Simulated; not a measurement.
Relaxation path of SiH2(Me)2 (multiplicity 3). Method: B3LYP (VWN5)/def2-TZVP, unrestricted.

```xyz
11

Si     0.0462    -0.5489    -0.4944
C      1.4583     0.5412    -0.0508
C     -1.5195    -0.0834     0.4651
H      0.4200    -1.9691    -0.1488
H     -0.1993    -0.5279    -1.9740
H      1.2364     1.6309    -0.2691
H      2.3799     0.3570    -0.5731
H      1.6990     0.5087     1.0394
H     -2.3329    -0.7423     0.2401
H     -1.8306     0.9638     0.1901
H     -1.3576    -0.1302     1.5755
```
Charge 0, spin multiplicity 3.

Energy above the end point at the optimiser's evaluations (trial steps that it rejected included):

```
evaluation | kcal/mol
        1 | ############################## 99.62
        5 | ########### 35.66
        8 | ## 7.37
       12 | # 1.73
       15 |  0.67
       19 | # 2.00
       22 |  0.11
       26 |  0.05
       29 |  0.04
       33 |  0.04
       36 |  0.02
       40 |  0.01
       43 |  0.01
       47 |  0.01
       50 |  0.00
       54 |  0.00
       57 |  0.00
       61 |  0.02
       64 |  0.00
       68 |  0.00
```

Distances along the way (Å):

| evaluation | C3–H6 | Si1–C3 |
|---|---|---|
| 1 | 3.33 | 1.89 |
| 14 | 3.52 | 4.35 |
| 27 | 3.36 | 4.73 |
| 41 | 3.24 | 4.84 |
| 54 | 3.21 | 4.94 |
| 68 | 3.21 | 5.03 |

Outcome: it ends as a complex of CH5Si + CH3 (closest contact C3···H6 3.2 Å), SMILES C[SiH2].[CH3]; very flat minimum (lowest mode 13 cm⁻¹; its symmetry is not resolved) (C1). Which piece holds the spin is not read from the run. Distances between the pieces and their soft modes are only loosely converged. At this level the state lies 87.2 kcal/mol above the end found at multiplicity 1. <S²> = 2.01.
